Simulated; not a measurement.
`[Cl][Mg-]1[O]C=CC=[O+]1` + H–F → `[F][Mg-]1[O]C=CC=[O+]1` + HCl at 700 K and 1 bar (ligand exchange at a Mg–Cl bond).

Calculated with an electronic-structure code (gas phase, PBE0-D4/def2-TZVP geometries, no zero-point term in ΔE). CCSD(T)/CBS adds triple-zeta CCSD(T) − MP2 to the extrapolated MP2 energy (def2 sets, frozen cores). This one scheme is used for every species. For Mg outer-core shells are correlated without core-valence functions, which leaves a few kJ/mol of doubt a bond.

```tsv
species	CCSD(T)/CBS energy (Eh)	H − E (kJ/mol)	S (J/(mol·K))
`[Cl][Mg-]1[O]C=CC=[O+]1`	-926.13418	236.4	480.7
H–F	-100.39570	45.2	198.5
`[F][Mg-]1[O]C=CC=[O+]1`	-566.13969	237.0	467.4
HCl	-460.38127	38.4	211.8
```

H − E and S are ideal-gas, rigid-rotor, harmonic terms from PBE0-D4/def2-TZVP. 1 Eh = 2625.50 kJ/mol, R = 8.31446 J/(mol·K).

By hand: ΔE, ΔH, ΔS and ΔG.

ΔE = (-566.13969) + (-460.38127) − (-926.13418) − (-100.39570) = 0.00892 Eh = 23.4 kJ/mol. Δ(H − E) = 237.0 + 38.4 − 236.4 − 45.2 = -6.2, so ΔH = 17.2 kJ/mol. ΔS = 467.4 + 211.8 − 480.7 − 198.5 = 0.0 J/(mol·K). ΔG = 17.2 − 700 × (0.0)/1000 = 17.2 kJ/mol.

By hand: the equilibrium constant, and the temperature at which ΔG would vanish if ΔH and ΔS stayed fixed.

log₁₀ K = −ΔG/(RT ln 10) = -1.3. With ΔH or ΔS at zero there is no such temperature.

The number of gas molecules stays the same, so ΔS is small and ΔH decides. A doubt of 5 kJ/mol in ΔE shifts log₁₀ K by 0.4 here. These are equilibria of isolated gas molecules and say nothing of rates. Largest T1 diagnostic: 0.016 (customary marks: 0.02 for closed shells, 0.045 for open ones).

ΔS is within the doubt of such terms, so its sign, and with it that verdict, could turn.

Wall-clock times of runs on species here (2 to 10 atoms): PBE0-D4/def2-TZVP relaxation (4 runs), 0.65 to 45 s each; PBE0-D4/def2-TZVP vibrational analysis (4 runs), 1.2 s to 4.7 min each. They ran on 2 to 4 threads of Arm Neoverse V1 or Arm Neoverse V2 (where recorded). Some hosts were shared, and the program was a development build.
